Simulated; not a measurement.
Values are calculated unless marked as measured or tabulated.
Question: The mean radii <r> (bohr) of the occupied orbitals of an atom or ion are listed with their occupations. Code: a radial shooting solver on a logarithmic mesh with Libxc functionals. Model: scalar-relativistic Kohn-Sham, PBE, spin-unpolarised, spherical densities, finite nucleus; Fermi nuclear charge, rms radius of each element as measured or else 0.836 A^(1/3) + 0.57 fm.

orbital  occ.      <r>
1s          2  0.01240
2s          2  0.05199
2p          6  0.04935
3s          2   0.1343
3p          6   0.1400
3d         10   0.1278
4s          2   0.2889
4p          6   0.3140
4d         10   0.3247
4f         14   0.3156
5s          2   0.5895
5p          6   0.6671
5d         10   0.7732
6s          2    1.303
6p          6    1.654
5f         10    1.192
7s          1    3.586

Name the element and its charge.

Answer: Z = 98, californium, charge +1: Cf+ in [Rn] 5f10 7s1. The 1s radius gives Z: for a bare nucleus <r> = (2 gamma + 1)/(2Z) with gamma = sqrt(1 - (Z/c)^2), 0.01223 bohr for Z = 98, and screening makes it slightly larger (0.01240 here). The occupations add up to 97, and the charge is Z minus that.

The run behind this took 0.24 s (wall time) on one thread (processor not recorded).
